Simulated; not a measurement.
Tl IV, configuration [Xe] 4f14 5d10. All-electron calculation, scalar-relativistic Kohn-Sham, PBEsol, spin-unpolarised, spherical densities, finite nucleus; Fermi nuclear charge, rms radius 5.4759 fm. Program: a radial shooting solver on a logarithmic mesh with Libxc functionals.

X-ray form factor f0, the Fourier transform of the density (f0(0) = 78):

sin(theta)/lambda (1/angstrom)  f0 (electrons)
0.05                                    77.319
0.1                                     75.379
0.15                                    72.452
0.2                                     68.894
0.25                                    65.050
0.3                                     61.198
0.4                                     54.110
0.5                                     48.194
0.6                                     43.337
0.8                                     35.695
1                                       29.656
1.25                                    23.760
1.5                                     19.607
2                                       15.057

Time and hardware: the calculation behind this took 0.13 s of wall time on one thread (processor not recorded).
